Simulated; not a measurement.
A set of 12 reactions (ligand exchange), with CCSD(T)/CBS values in kJ/mol:

```tsv
reaction	ΔE
`[CH3][SbH][SeH]` + H–F → `[F][SbH][SeH]` + CH₄	-58.8
`C[Se][SiH2]F` + `OC[SeH]` → `F[SiH2]OC[SeH]` + `C[SeH]`	-51.6
`S/C=[CH]\[GeH3]` + `OC(O)O` → `OC(O)[O][GeH3]` + `C=CS`	-35.6
`N[Si]1(O)OCS1` + HCl → `N[Si]1(Cl)OCS1` + H₂O	2.0
`C[Se][SiH2]F` + `C[SeH]` → `C[Se][SiH2][Se]C` + H–F	54.4
`[SiH3]C1(Cl)O[SiH2]1` + `[OH][SnH2][Cl]` → `[SiH3][O][SnH2][Cl]` + `ClC1O[SiH2]1`	-103.2
`BC(C)(Cl)Cl` + `OBF` → `BOBF` + `CC(Cl)Cl`	-100.5
`C[Si](C)(F)Cl` + H₂Se → `C[Si](F)(Cl)[SeH]` + CH₄	-59.2
`P[SiH2]C1CC1` + H₂Se → `P[SiH2][SeH]` + `C1CC1`	-58.8
`COB(C)[SiH3]` + `OB(Cl)Cl` → `[SiH3]OB(Cl)Cl` + `CBOC`	-114.5
`C[SiH2][CH2][GaH][SiH3]` + `O[Si](O)(Cl)Cl` → `O[Si](Cl)(Cl)O[SiH3]` + `C[SiH2][CH2][GaH2]`	-84.4
`N[SiH](F)/N=C/F` + HCl → `F/C=N/[SiH](F)Cl` + NH₃	-31.9
```

Program: an electronic-structure code. Geometries: PBE0-D4/def2-TZVP. ΔE: electronic, gas phase. CBS: MP2 limit from def2 TZ/QZ plus the TZ coupled-cluster correction, frozen cores. This one scheme is used for every species. Double bonds are as drawn, so ΔE can hold a change between cis and trans. DFT in def2-TZVPP. B3LYP here is the variant with VWN-RPA as its local correlation; programs differ in this. def2 core potentials past Kr. For Ga, Ge, Sb, Se, Sn outer-core shells are correlated without core-valence functions, which leaves a few kJ/mol of doubt a bond. Scalar relativity is left out up to krypton. Each species was taken in one conformer, which may not be the lowest. Close contacts that the SMILES don't draw, and that count in the energies: Cl···B 2.11 Å in `BC(C)(Cl)Cl`.

**Question.** Give the mean, mean absolute and largest difference (level minus CCSD(T)/CBS, kJ/mol) for: PBE-D4, B3LYP-D4, B2PLYP, r2SCAN, B3LYP, HF/def2-TZVPP, MP2/def2-TZVPP, SCS-MP2/def2-TZVPP, CCSD/def2-TZVPP, CCSD(T)/def2-TZVPP, SCS-MP2/def2-QZVPP, HF/CBS(def2), MP2/CBS(def2), CCSD/CBS(def2). (Best estimate.)

**Answer.** Computed: 
| level | mean | mean absolute | largest |
| --- | --- | --- | --- |
| PBE-D4 | 6.2 | 12.0 | 26.4 |
| B3LYP-D4 | -1.4 | 3.4 | -18.0 |
| B2PLYP | -1.8 | 5.7 | 15.8 |
| r2SCAN | 1.1 | 5.9 | -19.6 |
| B3LYP | -1.5 | 7.4 | -25.6 |
| HF/def2-TZVPP | -11.2 | 21.1 | -45.4 |
| MP2/def2-TZVPP | -0.1 | 3.4 | 12.5 |
| SCS-MP2/def2-TZVPP | -2.2 | 5.6 | -12.1 |
| CCSD/def2-TZVPP | 0.6 | 5.7 | 11.5 |
| CCSD(T)/def2-TZVPP | 2.0 | 3.5 | 6.3 |
| SCS-MP2/def2-QZVPP | -3.6 | 5.1 | -13.8 |
| HF/CBS(def2) | -12.5 | 23.1 | -47.4 |
| MP2/CBS(def2) | -2.1 | 4.6 | -8.1 |
| CCSD/CBS(def2) | -1.5 | 3.3 | -8.5 |

The largest T1 diagnostic in the set is 0.015, for `[SiH3]C1(Cl)O[SiH2]1` (customary mark 0.02).

CCSD(T)/CBS is a level of theory with its own doubt, and the functionals carry their triple-zeta basis error, so these figures describe this set and don't rank the functionals.

Wall times of runs on species here (2 to 16 atoms): PBE-D4/def2-TZVPP single point (42 runs), 0.2 to 8.5 s each on 2 to 4 threads, plus one NVIDIA H100 GPU for 3 of the runs; B3LYP-D4/def2-TZVPP single point (42 runs), 0.25 to 11 s each on 2 to 4 threads, plus one NVIDIA H100 GPU for 3 of the runs; PBE0-D4/def2-TZVP relaxation (42 runs), 0.65 to 82 s each on 2 to 4 threads, plus one NVIDIA H100 GPU for 3 of the runs; PBE0-D4/def2-TZVP vibrational analysis (38 runs), 0.8 s to 5.4 min each on 2 to 4 threads, plus one NVIDIA H100 GPU for one of the runs. They ran on various AMD EPYC, Arm Neoverse and Intel Xeon processors (where recorded). Some hosts and some GPUs were shared, and the program was a development build.
